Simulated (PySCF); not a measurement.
Ground-state electric properties of a mixed set of molecules.

All values: CAM-B3LYP/def2-SVPD (PySCF) at GFN2-xTB geometries, gas phase, one conformer each. Core orbitals are frozen in the response; Δα² is half the sum of the squared differences of the principal polarisabilities.

(1) Rank by HOMO energy, lowest first.
A. `C#C/C=C\CO[SiH](F)F`
B. `C[P@H](=O)CC(F)(F)F`
C. `Oc1cccc(Cl)n1`
D. `C/C(F)=P\CC#N`
E. `Cc1c[nH]c(F)p1`
F. `Sc1ccc2cnoc2c1`

(2) Rank by dipole moment, highest first.
A. `[CH3:1][P@H:2](=[O:3])[CH2:4][C:5]([F:6])([F:7])[F:8]` with C1–P2–C4–C5 -70°
B. `[CH3:1]/[CH:2]=[CH:3]\[P@H:4](=[S:5])[CH2:6][PH2:7]` with C2–C3–P4–S5 -68°, C3–P4–C6–P7 78°, P4–C6–P7–H 52° and -40°
C. `[CH:1]#[C:2]/[CH:3]=[CH:4]\[CH2:5][O:6][SiH:7]([F:8])[F:9]` with C3–C4–C5–O6 -122°, C4–C5–O6–Si7 47°, C5–O6–Si7–F8 -68°
D. `[OH:1][c:2]1[cH:3][cH:4][cH:5][c:6]([Cl:7])[n:8]1` with H–O1–C2–C3 180° (6-chloro-2-hydroxypyridine)
E. `CC1=CNC(F)=P1`

Answers

(1) B (-9.69 eV), A (-8.80 eV), D (-8.64 eV), C (-8.34 eV), F (-7.85 eV), E (-7.57 eV).

(2) B (4.22 D), E (3.30 D), C (3.11 D), A (2.38 D), D (1.95 D).

All values together:

| SMILES | formula | μ (D) | HOMO (eV) | LUMO (eV) | α (Å³) | Δα (Å³) | electrons | α per electron (Å³) |
| --- | --- | --- | --- | --- | --- | --- | --- | --- |
| C/C=C\[P@H](=S)CP | C4H10P2S | 4.22 | -7.75 | 0.18 | 17.81 | 6.13 | 80 | 0.223 |
| Sc1ccc2cnoc2c1 | C7H5NOS | 2.34 | -7.85 | -0.47 | 16.37 | 12.70 | 78 | 0.210 |
| C[P@H](=O)CC(F)(F)F | C3H6F3OP | 2.38 | -9.69 | 1.07 | 9.57 | 1.66 | 74 | 0.129 |
| C#C/C=C\CO[SiH](F)F | C5H6F2OSi | 3.11 | -8.80 | -0.33 | 12.45 | 5.81 | 76 | 0.164 |
| CC1=CC=CO[Si]1(F)F | C5H6F2OSi | 3.39 | -8.08 | -0.36 | 12.05 | 5.79 | 76 | 0.159 |
| Cc1c[nH]c(F)p1 | C4H5FNP | 3.30 | -7.57 | 0.85 | 11.36 | 5.46 | 60 | 0.189 |
| C/C(F)=P\CC#N | C4H5FNP | 3.19 | -8.64 | -0.82 | 11.37 | 3.75 | 60 | 0.190 |
| Oc1cccc(Cl)n1 | C5H4ClNO | 1.95 | -8.34 | -0.07 | 12.16 | 7.70 | 66 | 0.184 |

Conformers: `[CH3:1]/[CH:2]=[CH:3]\[P@H:4](=[S:5])[CH2:6][PH2:7]` with C2–C3–P4–S5 -68°, C3–P4–C6–P7 78°, P4–C6–P7–H 52° and -40°; `[SH:1][c:2]1[cH:3][cH:4][c:5]2[cH:6][n:7][o:8][c:9]2[cH:10]1` with H–S1–C2–C3 180°; `[CH3:1][P@H:2](=[O:3])[CH2:4][C:5]([F:6])([F:7])[F:8]` with C1–P2–C4–C5 -70°; `[CH:1]#[C:2]/[CH:3]=[CH:4]\[CH2:5][O:6][SiH:7]([F:8])[F:9]` with C3–C4–C5–O6 -122°, C4–C5–O6–Si7 47°, C5–O6–Si7–F8 -68°; `[CH3:1]/[C:2]([F:3])=[P:4]\[CH2:5][C:6]#[N:7]` with C2–P4–C5–C6 62°; `[OH:1][c:2]1[cH:3][cH:4][cH:5][c:6]([Cl:7])[n:8]1` with H–O1–C2–C3 180°.

**Question.** How closely does the mean polarisability follow the number of electrons in this set?

**Answer.** The correlation coefficient is 0.57; α per electron runs from 0.129 to 0.223 Å³.

Timing: 8 timed runs behind this (TDDFT CAM-B3LYP/def2-SVPD; inputs of 12 to 17 atoms) needed 29 s to 3.1 min of wall time each (median 47 s), on one thread of various AMD EPYC, Arm Neoverse and Intel Xeon processors (where recorded). Some hosts were shared, so the times are rough.
